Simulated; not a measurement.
Isolated molecules relaxed with PBE0-D4/def2-TZVP; ΔE leaves out vibrations. CCSD(T)/CBS is the MP2 limit (def2-TZVPP, def2-QZVPP) plus CCSD(T) − MP2 in def2-TZVPP, frozen cores. Functionals use def2-TZVPP. B3LYP here is the variant with VWN-RPA as its local correlation; programs differ in this. One conformer a species, not always the lowest.

Reaction (formal exchange of groups at a B–C bond): `BC(F)BC` + `C1CC1` → `BC1CC1` + `CBCF`

Is it downhill or uphill in electronic energy at CCSD(T)/CBS, and by how much? (An estimate is asked.)

Computed: Downhill: ΔE = -3.1 kcal/mol.

What do these levels give: r2SCAN-D4, PBE0-D4, B3LYP-D4, B2PLYP, PBE, r2SCAN, B3LYP, HF/def2-TZVPP, SCS-MP2/def2-TZVPP, HF/def2-QZVPP, HF/CBS(def2), MP2/CBS(def2)? (Estimate.)

The calculation gave: r2SCAN-D4 -2.1, PBE0-D4 -2.2, B3LYP-D4 -2.6, B2PLYP -3.1, PBE -2.1, r2SCAN -2.2, B3LYP -2.8, HF/def2-TZVPP -3.5, SCS-MP2/def2-TZVPP -3.6, HF/def2-QZVPP -3.6, HF/CBS(def2) -3.6, MP2/CBS(def2) -3.8 kcal/mol.

Largest T1 diagnostic among the species: 0.012.

Wall times of runs on species here: PBE0-D4/def2-TZVP vibrational analysis (3 runs), 75 s to 2.6 min each. They ran on 2 threads of Arm Neoverse V1 or Intel Xeon Platinum 8559C (where recorded). Some shared hosts; development build.
